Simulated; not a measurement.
Q: Name a neutral molecule of C, Te and H with LUMO energy (ωB97M-V/def2-TZVPP) between 1.05 and 1.35 eV and HOMO energy (B3LYP/def2-TZVPP) between -5.65 and -5.35 eV (PBE0-D4/def2-TZVP geometry).

A: `CC[Te]C` (1.33 eV, -5.41 eV); `C[Te]C` (1.34 eV, -5.45 eV); `C=C[Te]C=C` (1.18 eV, -5.53 eV). Other molecules can fit too; these were computed, each in one conformer that needn't be the lowest.

B3LYP here is the variant with VWN-RPA as its local correlation; programs differ in this.

Wall times of runs on species here: PBE0-D4/def2-TZVP vibrational analysis (3 runs), 2.1 to 3.5 min each. They ran on 2 to 4 threads of Arm Neoverse V1 or Arm Neoverse V2 (where recorded). Some shared hosts; development build.
